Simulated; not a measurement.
Charge is removed step by step from the 3d up level of Ni8+, starting from [Ar] 3d(up 2, down 0). All-electron calculation, scalar-relativistic Kohn-Sham, PBE, spin-polarised, spherical densities, finite nucleus; Fermi nuclear charge, rms radius 3.7757 fm. Program: a radial shooting solver on a logarithmic mesh with Libxc functionals. At the starting occupation the eigenvalue is -177.43 eV. Estimate the energy to remove one whole electron from this level, the eigenvalue at the end, and how far E(n) bends from a straight line.

Answer. Delta-SCF 192.69 eV; final eigenvalue -208.22 eV; the deviation from the straight line is -3.849 eV at 0.5 electron removed, the largest on the grid computed. Slater's transition state (half an electron removed) gives 192.64 eV. Integrating minus the eigenvalue over the occupation (Janak's theorem) gives 192.70 eV. In this scalar-relativistic scheme the density is built from large components alone, so the theorem holds only approximately. The mean slope of the eigenvalue, de/dn, is 30.8 eV per electron. Ionisation energy of Ni8+ in the NIST Atomic Spectra Database: 193.2 eV (semi-empirical).

Timing: 5 timed runs behind this took 0.12 s of wall time each, on one thread (processor not recorded).
